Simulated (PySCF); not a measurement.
Work out the structure from these simulated measurements.

Formula: CH10GeOSi2.

| Property | Result |
| --- | --- |
| XPS | Si2p3/2 106.2, Si2p3/2 106.7, C1s 290.1, O1s 538.3, Si1s 1845.9, Si1s 1846.5 eV [ΔSCF SCAN, pcX-2 on the ionised atom, pcseg-1 elsewhere, spin-free X2C, 2p3/2 from a spin–orbit splitting computed afterwards within the 2p shell] |
| 13C NMR | chemical shifts (computed TMS as zero) by class: -9.7 (1 C) ppm [GIAO B97-2/pcSseg-2] |
| NMR, other nuclei | isotropic shieldings of nuclei other than C and H, by class: 318 (1 O), 355 (1 Si), 413 (1 Si), 1664 (1 Ge) ppm [GIAO B97-2/pcSseg-2] |
| UV, strongest line | among the 10 lowest singlet transitions: S6 at 7.49 eV (166 nm, f = 0.341) [TDDFT wB97X-D/def2-SVPD] |
| Rotational structure | rotational constants A, B, C: 3.603, 0.791, 0.686 GHz [PBE0-D3(BJ)/def2-SVP] |
| Polarisability | 110.0 au [wB97X-D/def2-SVPD] |

Gas-phase values; electronic properties from PySCF, density fitting. Levels stand in brackets. One conformer (not necessarily the lowest) at the PBE0-D3(BJ)/def2-SVP geometry, without solvent, vibrations or thermal averaging. The calculation (core ionisation apart) is non-relativistic and has no spin–orbit coupling, an omission that weighs most on germanium. NMR values are class means; diastereotopic atoms form classes of their own.

Question: Propose a structure and show how it fits.

Answer: Numbering: `[CH3:1][SiH2:2][Si@H:3]([OH:4])[GeH3:5]`. The one carbon: Si-methyl carbon [C1] (-9.7 ppm). The other shieldings belong to: 318 ppm, silanol oxygen [O4]; 355 ppm, oxygen-bound silicon [Si3]; 413 ppm, SiH2 silicon [Si2]; 1664 ppm, germanium bonded to Si and 3 H [Ge5]. The core levels belong to: Si2p3/2 106.2 eV, SiH2 silicon [Si2]; Si2p3/2 106.7 eV, oxygen-bound silicon [Si3]; C1s 290.1 eV, Si-methyl carbon [C1]; O1s 538.3 eV, silanol oxygen [O4]; Si1s 1845.9 eV, SiH2 silicon [Si2]; Si1s 1846.5 eV, oxygen-bound silicon [Si3]. No core level of Ge was computed. The optimised geometry has point group C1 and is an asymmetric top. Structure: `[Si@@H]([GeH3])([SiH2]C)O`. Computed isomers that give other values at the same levels: `C[O][GeH2][SiH2][SiH3]` (13C chemical shifts (computed TMS as zero) by class: 58.9 (1 C) ppm); `CO[Si@H]([SiH3])[GeH3]` (13C chemical shifts (computed TMS as zero) by class: 57.3 (1 C) ppm); `[SiH3]O[SiH2][CH2][GeH3]` (13C chemical shifts (computed TMS as zero) by class: -4.8 (1 C) ppm). The assignments are read from this structure; whether some other isomer fits the data as well wasn't checked. The mirror image fits equally.

Shape of the structure used: `[CH3:1][SiH2:2][Si@H:3]([OH:4])[GeH3:5]`: C1–Si2–Si3–O4 -46°, H–O4–Si3–Si2 -176°.

Time and hardware: 7 timed runs behind this (inputs of 15 atoms) needed 47 s to 2.5 min of wall time each (median 86 s), on one thread of various Arm Neoverse processors. Among them: PBE0-D3(BJ)/def2-SVP geometry optimisation, 63 s; B97-2/pcSseg-2 NMR shielding (4 runs), 75 s to 2.5 min each; TDDFT wB97X-D/def2-SVPD, 2 min. This isn't a like-for-like benchmark. The hosts were shared with other jobs.
